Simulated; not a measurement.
C₂H₇AlO₂, singlet: a trajectory.

Input (in.yaml):

```yaml
crystal:
  periodic: [false, false, false]
  atoms:
    - {symbol: Al, position_ang: [-0.174131, 1.945455, 0.395165]}
    - {symbol: C, position_ang: [0.193038, -0.268975, -0.845561]}
    - {symbol: C, position_ang: [0.110882, -1.626839, -0.179659]}
    - {symbol: O, position_ang: [-0.010900, 3.134495, -0.660858]}
    - {symbol: H, position_ang: [-0.784076, 0.245744, -0.801254]}
    - {symbol: O, position_ang: [-0.424895, 1.043904, 1.800131]}
    - {symbol: H, position_ang: [0.423451, -0.301819, -1.911180]}
    - {symbol: H, position_ang: [1.017985, 0.326394, -0.413615]}
    - {symbol: H, position_ang: [1.058180, -2.160276, -0.274193]}
    - {symbol: H, position_ang: [-0.121185, -1.524948, 0.880750]}
    - {symbol: H, position_ang: [-0.665294, -2.237343, -0.644103]}
    - {symbol: H, position_ang: [-0.623156, 1.424310, 2.654477]}
basis:
  gaussian: {orbitals: def2-SVP}
hamiltonian: {xc: pbe0, dispersion: d4}
md: {n_steps: 25, timestep: 0.5, temperature: 8000, ensemble: nvt_nose_hoover, seed: 544, initial_velocities: maxwell_boltzmann}
```

Command:

```bash
dft run in.yaml --threads 8 --pin off --events-out ev --progress --plain --max-ram 19148MiB
```

Output of the program:

```
Functional definition: PBE0
  name "PBE0"
  cite "Adamo & Barone, J. Chem. Phys. 110, 6158 (1999) doi:10.1063/1.478522"
  cite "Perdew, Burke & Ernzerhof, Phys. Rev. Lett. 77, 3865 (1996) doi:10.1103/PhysRevLett.77.3865"
  parent pbe
  parameter a = 0.25
  parameter kappa = 0.804
  parameter beta = 0.06672455060314922
  exchange = (1 - a)*pbe_x(kappa = kappa, mu = beta*pi^2/3) + a*exact_x
  correlation = pbe_c(beta = beta)
1160 factors; integrals over basis functions are off by at most 3.2e-4 eV
mean field evaluation 1: about -12846.3328 eV, gradient 9.0e1 eV
mean field evaluation 2: about -12736.8259 eV, gradient 1.9e2 eV
mean field evaluation 4: about -12862.4543 eV, gradient 1.2e1 eV
mean field evaluation 8: about -12862.8592 eV, gradient 3.8e-1 eV
mean field evaluation 16: about -12862.8595 eV, gradient 1.2e-5 eV
mean field -12862.85953421 eV, -472.7013691227 hartree, gradient 1.2e-5 eV, S^2 0.000000; 0 other end points of the search recorded, 0 dependent functions left out
the calculation of the forces begins
reference -12862.85956608 eV, -472.7013702941 hartree; 24, 24 occupied and 85, 85 virtual orbitals, 1160 factors
md step     0: t =     0.00 fs  T =  8000.0 K  F+E_penalty+E_count = -12863.04537727 eV  E_kin = 10.340800 eV  conserved = -12852.70457736 eV  (28 SCF iters)
md step     1: t =     0.50 fs  T =  7743.1 K  F+E_penalty+E_count = -12862.69665807 eV  E_kin = 10.008789 eV  conserved = -12852.68787113 eV  (32 SCF iters, 5 dispersion substeps)
md step     2: t =     1.00 fs  T =  7094.4 K  F+E_penalty+E_count = -12861.82763210 eV  E_kin = 9.170183 eV  conserved = -12852.65747105 eV  (32 SCF iters, 5 dispersion substeps)
md step     3: t =     1.50 fs  T =  6381.0 K  F+E_penalty+E_count = -12860.87837537 eV  E_kin = 8.248102 eV  conserved = -12852.63036204 eV  (31 SCF iters, 5 dispersion substeps)
md step     4: t =     2.00 fs  T =  5877.8 K  F+E_penalty+E_count = -12860.22813312 eV  E_kin = 7.597598 eV  conserved = -12852.63076436 eV  (32 SCF iters, 5 dispersion substeps)
md step     5: t =     2.50 fs  T =  5589.0 K  F+E_penalty+E_count = -12859.87211476 eV  E_kin = 7.224284 eV  conserved = -12852.64828837 eV  (31 SCF iters, 5 dispersion substeps)
md step     6: t =     3.00 fs  T =  5343.3 K  F+E_penalty+E_count = -12859.56421855 eV  E_kin = 6.906722 eV  conserved = -12852.65827742 eV  (32 SCF iters, 5 dispersion substeps)
md step     7: t =     3.50 fs  T =  5017.9 K  F+E_penalty+E_count = -12859.14123986 eV  E_kin = 6.486149 eV  conserved = -12852.65628963 eV  (32 SCF iters, 5 dispersion substeps)
md step     8: t =     4.00 fs  T =  4611.4 K  F+E_penalty+E_count = -12858.60846212 eV  E_kin = 5.960729 eV  conserved = -12852.64943748 eV  (34 SCF iters, 5 dispersion substeps)
md step     9: t =     4.50 fs  T =  4187.4 K  F+E_penalty+E_count = -12858.05342207 eV  E_kin = 5.412697 eV  conserved = -12852.64301024 eV  (34 SCF iters, 5 dispersion substeps)
md step    10: t =     5.00 fs  T =  3814.9 K  F+E_penalty+E_count = -12857.56693385 eV  E_kin = 4.931181 eV  conserved = -12852.63869003 eV  (34 SCF iters, 5 dispersion substeps)
md step    11: t =     5.50 fs  T =  3543.5 K  F+E_penalty+E_count = -12857.21307848 eV  E_kin = 4.580270 eV  conserved = -12852.63646939 eV  (35 SCF iters, 5 dispersion substeps)
md step    12: t =     6.00 fs  T =  3399.7 K  F+E_penalty+E_count = -12857.02598356 eV  E_kin = 4.394488 eV  conserved = -12852.63596503 eV  (35 SCF iters, 5 dispersion substeps)
md step    13: t =     6.50 fs  T =  3390.7 K  F+E_penalty+E_count = -12857.01425504 eV  E_kin = 4.382786 eV  conserved = -12852.63685524 eV  (35 SCF iters, 5 dispersion substeps)
md step    14: t =     7.00 fs  T =  3507.0 K  F+E_penalty+E_count = -12857.16567523 eV  E_kin = 4.533185 eV  conserved = -12852.63893646 eV  (35 SCF iters, 5 dispersion substeps)
md step    15: t =     7.50 fs  T =  3726.0 K  F+E_penalty+E_count = -12857.45065468 eV  E_kin = 4.816250 eV  conserved = -12852.64209446 eV  (34 SCF iters, 5 dispersion substeps)
md step    16: t =     8.00 fs  T =  4012.7 K  F+E_penalty+E_count = -12857.82398055 eV  E_kin = 5.186876 eV  conserved = -12852.64625907 eV  (32 SCF iters, 5 dispersion substeps)
md step    17: t =     8.50 fs  T =  4324.4 K  F+E_penalty+E_count = -12858.23026059 eV  E_kin = 5.589725 eV  conserved = -12852.65140249 eV  (35 SCF iters, 5 dispersion substeps)
md step    18: t =     9.00 fs  T =  4609.7 K  F+E_penalty+E_count = -12858.60401461 eV  E_kin = 5.958438 eV  conserved = -12852.65841267 eV  (34 SCF iters, 5 dispersion substeps)
md step    19: t =     9.50 fs  T =  4800.6 K  F+E_penalty+E_count = -12858.85908104 eV  E_kin = 6.205195 eV  conserved = -12852.66892473 eV  (33 SCF iters, 5 dispersion substeps)
md step    20: t =    10.00 fs  T =  4802.8 K  F+E_penalty+E_count = -12858.87319950 eV  E_kin = 6.208086 eV  conserved = -12852.68252582 eV  (34 SCF iters, 5 dispersion substeps)
md step    21: t =    10.50 fs  T =  4520.7 K  F+E_penalty+E_count = -12858.51195206 eV  E_kin = 5.843460 eV  conserved = -12852.68833170 eV  (34 SCF iters, 5 dispersion substeps)
md step    22: t =    11.00 fs  T =  3988.8 K  F+E_penalty+E_count = -12857.80007796 eV  E_kin = 5.155940 eV  conserved = -12852.66631288 eV  (34 SCF iters, 5 dispersion substeps)
md step    23: t =    11.50 fs  T =  3531.0 K  F+E_penalty+E_count = -12857.16467341 eV  E_kin = 4.564206 eV  conserved = -12852.62482873 eV  (34 SCF iters, 5 dispersion substeps)
md step    24: t =    12.00 fs  T =  3562.7 K  F+E_penalty+E_count = -12857.20884229 eV  E_kin = 4.605148 eV  conserved = -12852.63024786 eV  (35 SCF iters, 5 dispersion substeps)
md step    25: t =    12.50 fs  T =  4029.8 K  F+E_penalty+E_count = -12857.85275755 eV  E_kin = 5.208877 eV  conserved = -12852.67291787 eV  (31 SCF iters, 5 dispersion substeps)
Total energy: -12857.85278856 eV, -472.5173746141 hartree
Atom 0 at    -0.163184     2.186590     0.636292 Å, force     1.083909     1.094571    -5.053080 eV/Å
Atom 1 at     0.052440    -0.250292    -0.858074 Å, force     1.308617    -3.623968    -2.978750 eV/Å
Atom 2 at     0.139986    -1.974125    -0.401095 Å, force    -1.747490    12.313787     5.377147 eV/Å
Atom 3 at     0.009337     2.993280    -0.937802 Å, force    -0.546788    -1.835690     4.387912 eV/Å
Atom 4 at    -0.541821     0.580176    -1.353309 Å, force    -0.854493    -1.396207     0.909024 eV/Å
Atom 5 at    -0.426713     1.081484     1.933046 Å, force     1.022301     0.541056    -0.996169 eV/Å
Atom 6 at     0.830403    -0.408523    -1.701055 Å, force    -1.088225     0.664288     0.845711 eV/Å
Atom 7 at     0.701082     0.162197    -0.152144 Å, force     1.239998     0.907121     1.892187 eV/Å
Atom 8 at     1.053288    -2.018108    -0.678410 Å, force     7.480906     0.047907    -1.771361 eV/Å
Atom 9 at     0.238967    -2.318008     0.580517 Å, force    -0.726092     0.511242     2.645899 eV/Å
Atom 10 at    -0.092491    -2.721888    -0.842598 Å, force    -5.475949    -9.408570    -6.989003 eV/Å
Atom 11 at    -1.140376     1.602063     2.257253 Å, force    -1.696693     0.184464     1.730484 eV/Å
Dipole moment:    -0.078213    -0.336861     0.733423 e Å

[the SCF lines of later steps are left out]
```

The lines “mean field evaluation” count trial sets of orbitals through the whole run, from several starts and some on an approximate energy, so they need not fall steadily or lie above the final value.

The run took about 23 s on 8 CPU threads of an Arm Neoverse V1 (shared host).


The run ended normally. The set temperature is far above any at which the molecule holds together: the atoms start with that much kinetic energy, which flows into stretching the bonds.